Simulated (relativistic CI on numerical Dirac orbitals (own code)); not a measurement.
Slater and spin-orbit integrals, Lv¹³⁺

Method of calculation: Dirac-Coulomb-Breit CI, KLI orbitals optimised for each configuration, model QED (radiative potential, 1s self-energy scaled to tabulated hydrogen-like ionisation energies up to Z = 110 and extrapolated), unscaled Slater integrals (own radial code, finite nucleus).

Slater integrals F^k, G^k are unscaled and averaged over j, outside the closed core [Xe] 4f14 5d10 5f14 6s2; ζ comes from projecting the Hamiltonian with its Breit term on Σ l·s of the shell.

- 6p6.6d3: F^2(6d,6d) = 90135, F^4(6d,6d) = 62512, ζ(6d) = 24189 cm⁻¹; <r>(6d) = 1.2, <r^2>(6d) = 1.602 (bohr units).
- 6p6.6d2.7s: F^2(6d,6d) = 90194, F^4(6d,6d) = 62533, ζ(6d) = 24473, G^2(6d,7s) = 42730 cm⁻¹; <r>(6d) = 1.198, <r^2>(6d) = 1.598, <r>(7s) = 1.536, <r^2>(7s) = 2.602 (bohr units).
- 6p6.6d2.6f: F^2(6d,6d) = 90202, F^4(6d,6d) = 62535, ζ(6d) = 24562, F^2(6d,6f) = 72165, F^4(6d,6f) = 47753, G^1(6d,6f) = 80828, G^3(6d,6f) = 51821, G^5(6d,6f) = 37996, ζ(6f) = 2543.8 cm⁻¹; <r>(6d) = 1.198, <r^2>(6d) = 1.597, <r>(6f) = 1.531, <r^2>(6f) = 2.619 (bohr units).

Task: Give the Racah parameters of the d shell in 6p6.6d3.

Result: B = F²/49 − 5F⁴/441 = 1131 cm⁻¹ and C = 35F⁴/441 = 4961 cm⁻¹.

Averages of the first 10 configurations, taken without configuration mixing, which lowers the lowest level and can move excited configurations by several eV; other configurations of the list can lie among them:

```
Configuration  Parity  States  Average energy above the lowest level (eV)
      6p6.6d3    even     120                                        14.7
   6p6.6d2.7s    even      90                                        41.1
   6p6.6d2.6f     odd     630                                        84.6
      6p5.6d4     odd    1260                                       106.2
   6p6.6d2.7p     odd     270                                        74.3
 6p6.6d.7s.7p     odd     120                                       101.2
 6p6.6d.6f.7s     odd     280                                       112.2
   6p6.6d2.6g    even     810                                       139.5
   6p6.6d2.5g    even     810                                        95.2
   6p6.6d2.7d    even     450                                       108.5
```

The calculation behind this took 9.1 s of wall time on one thread of Arm Neoverse N1. The host was shared, so the time is rough.
